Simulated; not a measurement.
Species: Pb2+. Configuration: [Hg] (the NIST ground configuration). All-electron calculation, scalar-relativistic Kohn-Sham, SCAN, spin-polarised, spherical densities, finite nucleus; meta-GGA in the generalised Kohn-Sham scheme; Fermi nuclear charge, rms radius 5.5012 fm. Program: a radial shooting solver on a logarithmic mesh with Libxc functionals.

Unscreened Slater integrals over Kohn-Sham orbitals (eV). They are taken over the spin-up orbitals.

\begin{tabular}{lr}
integral & value \\ \hline
F0(6s,6s) & 11.287 \\
F0(6s,5d) & 13.295 \\
G2(6s,5d) & 2.8485 \\
F0(6s,5p) & 13.875 \\
G1(6s,5p) & 1.0490 \\
F0(6s,4f) & 14.754 \\
G3(6s,4f) & 0.41546 \\
F0(5d,5d) & 19.057 \\
F2(5d,5d) & 9.9255 \\
F4(5d,5d) & 6.6126 \\
F0(5d,5p) & 21.411 \\
F2(5d,5p) & 10.775 \\
G1(5d,5p) & 13.111 \\
G3(5d,5p) & 8.1547 \\
F0(5d,4f) & 24.629 \\
F2(5d,4f) & 5.9244 \\
F4(5d,4f) & 2.7750 \\
G1(5d,4f) & 1.7948 \\
G3(5d,4f) & 1.7693 \\
G5(5d,4f) & 1.4395 \\
F0(5p,5p) & 25.049 \\
F2(5p,5p) & 13.527 \\
F0(5p,4f) & 30.914 \\
F2(5p,4f) & 9.5339 \\
G2(5p,4f) & 3.3592 \\
G4(5p,4f) & 2.9199 \\
F0(4f,4f) & 54.686 \\
F2(4f,4f) & 27.500 \\
F4(4f,4f) & 17.590 \\
F6(4f,4f) & 12.756 \\
\end{tabular}

Timing: the run behind this took 0.22 s of wall time on one thread (processor not recorded).
